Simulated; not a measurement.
The seaborgium ion Sg5+, configuration [Rn] 5f14 6d1. Method: non-relativistic Kohn-Sham, PBEsol, spin-unpolarised, spherical densities, point nucleus; relativity is left out, which matters for an element this heavy; computed with a radial shooting solver on a logarithmic mesh with Libxc functionals.

Normalised radial functions P(r) = r R(r), r in bohr:

```
   r/bohr * 5s, o 5p, + 5d (the largest magnitude, 1.58, reaches the edge; | marks zero, & curves that meet)
 0.001812                             &  *
 0.002836                             &   *
 0.004439                             +o   *
 0.006892                             + o  *
  0.01079                             +  o*
  0.01688                             |&    o
  0.02643                        *    |  +    o
  0.04136                     *       |     &
  0.06474                          o *|         +
   0.1013                  o          |       +  *
   0.1586                       +     |&
   0.2482             * +             |               o
   0.3885                      o      |      +*
   0.6033   o                         |                        + *
   0.9443                 o           |          *  +
    1.478                            o|*+
    2.313                             &
    3.621                             &
    5.667                             &
```

5s: eigenvalue -447.08 eV, 4 radial nodes at r = 0.0180, 0.0664, 0.162, 0.353 bohr, <r> = 0.604 bohr, 90 % of the charge inside 0.849 bohr. 5p: eigenvalue -377.60 eV, 3 radial nodes at r = 0.0564, 0.154, 0.352 bohr, <r> = 0.622 bohr, 90 % of the charge inside 0.880 bohr. 5d: eigenvalue -252.55 eV, 2 radial nodes at r = 0.133, 0.347 bohr, <r> = 0.666 bohr, 90 % of the charge inside 0.962 bohr.

The calculation behind this took 0.18 s of wall time on one thread (processor not recorded).
